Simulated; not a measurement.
Consider the formal exchange of groups at the Si–Cl bond: `B[SiH2]Cl` + `C=N` → `B[SiH2]C=N` + HCl.

Computed with an electronic-structure code on PBE0-D4/def2-TZVP structures; ΔE is electronic, products minus reactants. CBS: MP2 limit from def2 TZ/QZ plus the TZ coupled-cluster correction, frozen cores. This one scheme is used for every species. DFT in def2-TZVPP. B3LYP here is the variant with VWN-RPA as its local correlation; programs differ in this. One conformer a species, not always the lowest.

`B[SiH2]Cl`:

Z-matrix (Å, degrees):
```
Si
Cl 1 2.064
B 1 2.003 2 113.7
H 1 1.488 2 107.4 3 122.1
H 1 1.488 2 107.4 3 -121.7
H 3 1.193 1 123.6 2 -0.9
H 3 1.197 1 118.0 2 179.3
```

`C=N`:

Z-matrix (Å, degrees):
```
C
N 1 1.261
H 1 1.096 2 124.9
H 1 1.092 2 118.8 3 -180.0
H 2 1.021 1 111.0 3 -0.0
```

`B[SiH2]C=N`:

Z-matrix (Å, degrees):
```
Si
C 1 1.897
B 1 2.006 2 112.2
H 1 1.490 2 106.5 3 -127.3
H 1 1.496 2 108.4 3 115.8
N 2 1.268 1 126.1 3 122.7
H 2 1.098 1 118.0 3 -56.3
H 3 1.196 1 119.7 2 40.2
H 3 1.195 1 122.6 2 -141.7
H 6 1.023 2 111.3 1 0.8
```

HCl:

```xyz
2

Cl    0.321    0.491   -0.255
H    -0.321   -0.491    0.255
```

| level | ΔE (kJ/mol) | difference from CCSD(T)/CBS |
| --- | --- | --- |
| revPBE-D4 | 93.5 | -11.4 |
| B97M-V | 105.2 | 0.3 |
| B3LYP-D4 | 103.3 | -1.6 |
| r2SCAN0-D4 | 107.2 | 2.3 |
| BHLYP-D4 | 111.4 | 6.5 |
| B2PLYP | 106.9 | 2.0 |
| r2SCAN0 | 108.0 | 3.1 |
| HF/def2-TZVPP | 122.5 | 17.6 |
| HF/def2-QZVPP | 122.5 | 17.6 |
| SCS-MP2/def2-QZVPP | 109.8 | 4.9 |
| CCSD(T)/CBS | 104.9 | 0 |

Largest T1 diagnostic among the species: 0.014.

From r2SCAN to r2SCAN0 (25 % exact exchange), in def2-TZVPP and without D4, ΔE moves by +4.9 kJ/mol. Leaving LDA and LC-ωPBE aside and taking each functional with its dispersion term where it has one, the values spread over 17.9 kJ/mol, from revPBE-D4 to BHLYP-D4. LDA lies −7.3 kJ/mol from PBE without D4.

CCSD(T)/CBS has its own doubt, a few kJ/mol and more with outer-core shells, so smaller differences from it don't rank the levels.

Wall times of runs on species here (2 to 10 atoms): revPBE-D4/def2-TZVPP single point (4 runs), 0.2 to 2 s each; BHLYP-D4/def2-TZVPP single point (4 runs), 0.25 to 2.7 s each; LC-wPBE/def2-TZVPP single point (2 runs), 1.5 to 2.6 s each; B97M-V/def2-TZVPP single point (4 runs), 0.7 to 10 s each; CCSD(T)/def2-QZVPP single point (2 runs), 0.95 to 21 s each; PBE0-D4/def2-TZVP vibrational analysis (4 runs), 1.5 s to 2 min each. They ran on 2 threads of Arm Neoverse V2 (where recorded). Some hosts were shared, and the program was a development build.
